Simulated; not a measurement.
Problem. The californium ion Cf3+ is in [Rn] 5f(5/2: 6, 7/2: 3). All-electron calculation, Dirac Kohn-Sham, BLYP, spin-unpolarised, spherical densities, finite nucleus; Fermi nuclear charge, rms radius of each element as measured or else 0.836 A^(1/3) + 0.57 fm. Program: a radial shooting solver on a logarithmic mesh with Libxc functionals. Sub-shells are occupied by j as written (lower j first in brackets). One electron is removed from 6p3/2, 5f7/2, 6p1/2, 5f5/2 in turn, with full relaxation. Which removal costs least, and what does each cost?

Solution. 5f7/2 39.184 eV; 5f5/2 41.027 eV; 6p3/2 54.139 eV; 6p1/2 68.613 eV. The 5f7/2 electron leaves first.

Timing: 5 timed runs behind this took 0.17 to 0.18 s of wall time each (median 0.18 s), on one thread (processor not recorded).
